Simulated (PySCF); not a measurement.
## Substituent effects on heavy-element NMR

GIAO PBE0/pcSseg-1 with x2c-TZVPall-2c (s decontracted) on the heavy atoms, X2C, PBE0-D3(BJ)/def2-SVP geometries, gas phase, PySCF. M is the heaviest atom of each compound, L the lightest kind of atom bonded to it; the spin change is spin–orbit less spin-free X2C; one conformer each, equivalent atoms averaged; a dash stands where the basis or a missing run makes a value unusable.

Known, with spin–orbit coupling:
```json
{"compound": "Ag(PMe3)(CN)", "M": "Ag", "σ(M), ppm": "4037", "δ(M), ppm (reference)": "275 (Ag(NH3)2+)", "L": "C", "σ(L), ppm": "43.4", "spin change at L, ppm": "-5.1", "size of Vzz(M), au": "3.42"}
```

Task: Fill in the table for: Ag(PMe3)(SMe); Ag(PMe3)Me; Ag(PMe3)I.

Result: 
```csv
compound,M,"σ(M), ppm","δ(M), ppm (reference)",L,"σ(L), ppm","spin change at L, ppm","size of Vzz(M), au"
Ag(PMe3)(SMe),Ag,3933,379 (Ag(NH3)2+),–,–,–,2.76
Ag(PMe3)Me,Ag,3804,508 (Ag(NH3)2+),C,197.8,-2.8,3.20
Ag(PMe3)I,I,6349,–,–,–,–,4.56
```

Timing: 8 timed runs behind this (inputs of 15 to 19 atoms) took 98 s to 14 min of wall time each (median 4.7 min), on one thread of Arm Neoverse V1. The hosts were shared with other jobs, which can slow a run.
